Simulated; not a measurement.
Calculated with an electronic-structure code (gas phase, PBE0-D4/def2-TZVP geometries, no zero-point term in ΔE). CCSD(T)/CBS adds triple-zeta CCSD(T) − MP2 to the extrapolated MP2 energy (def2 sets, frozen cores). DFT in def2-TZVPP. B3LYP here is the variant with VWN-RPA as its local correlation; programs differ in this. def2 core potentials past Kr. For Sn outer-core shells are correlated without core-valence functions, which leaves a few kJ/mol of doubt a bond. Each species was taken in one conformer, which may not be the lowest. Close contacts that the SMILES don't draw, and that count in the energies: Sn···O 2.65 Å in `CC(=O)[O][SnH3]`.

`CC(=O)[O][SnH3]` + `OCF` → `FC[O][SnH3]` + `CC(=O)O`  (ligand exchange at the Sn–O bond)

(1) Is it downhill or uphill in electronic energy at CCSD(T)/CBS, and by how much? (Best estimate.)

(2) What do these levels give: B3LYP-D4, BHLYP-D4, ωB97M-V, PBE-QIDH, CCSD/def2-SVP, MP2/def2-QZVPP? (An estimate is asked.)

Largest T1 diagnostic among the species: 0.016.

Answers

(1) The program gave: Uphill: ΔE = +24.4 kJ/mol.

(2) The calculation gave: B3LYP-D4 19.9, BHLYP-D4 20.4, ωB97M-V 21.3, PBE-QIDH 23.6, CCSD/def2-SVP 19.0, MP2/def2-QZVPP 24.1 kJ/mol.

In def2-TZVPP, CCSD(T) changes the Hartree–Fock value by +6.7 kJ/mol (the triples alone add +2.1 kJ/mol) and MP2 changes it by +6.7 kJ/mol. At CCSD(T), def2-SVP lies −3.4 kJ/mol from the extrapolated value and def2-TZVPP −1.1 kJ/mol. Leaving LDA and LC-ωPBE aside and taking each functional with its dispersion term where it has one, the values, not all of them listed here, spread over 4.5 kJ/mol, from CAM-B3LYP-D4 to PBE-QIDH. LDA lies +3.5 kJ/mol from PBE without D4.

Wall-clock times of runs on species here (6 to 11 atoms): PBE0-D4/def2-TZVPP single point (4 runs), 0.9 to 2.6 s each on 2 to 4 threads; LC-wPBE/def2-TZVPP single point (2 runs), 2 to 2.5 s each on 4 threads; B97M-V/def2-TZVPP single point (4 runs), 2.7 to 8.5 s each on 2 to 4 threads; PBE0-D4/def2-TZVP vibrational analysis (4 runs), 24 s to 2.5 min each on 2 to 4 threads. They ran on Arm Neoverse V2 or Intel Xeon Platinum 8488C (where recorded). Some hosts were shared, so the times are rough. The program was a development build.
